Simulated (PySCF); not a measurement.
## Ionisation energy of Th⁷⁵⁺ by level of theory

Th⁷⁵⁺ [Ne] 3s2 3p3 (4S) → Th⁷⁶⁺ [Ne] 3s2 3p2 (3P), as a difference of total energies. Calculation: PySCF 2.14, in an uncontracted even-tempered set (16 s from 26 bohr⁻², ratio 2.5; 10 p from 34 bohr⁻², ratio 2.5; 4 d from 130 bohr⁻², ratio 2.7; 4 f from 190 bohr⁻², ratio 2.7); no relativity, point nucleus. Correlated levels: outer shells: 1s2 frozen; virtual orbitals above 40 to 60 times the deepest correlated orbital energy dropped. The calculations carry no spin-orbit coupling.

```
                method  ionisation energy (eV)
                   UHF                  9467.0
    MP2 (outer shells)                  9466.6
SCS-MP2 (outer shells)                  9466.2
   CCSD (outer shells)                  9465.8
CCSD(T) (outer shells)                  9465.8
```

Spin-orbit coupling is strong in these open shells (close to jj coupling). The scalar numbers leave it out and a first-order estimate fails, so it can dominate the gap to the real levels.

The ground level that NIST lists for one species does not belong to the high-spin term computed here, so part of any gap is the choice of state.

All relativistic terms are absent from these numbers, so their closeness to the reference says little about the methods.

For comparison: 9690 ± 100 eV (theoretical estimate listed by NIST; NIST Atomic Spectra Database, ionization energies).
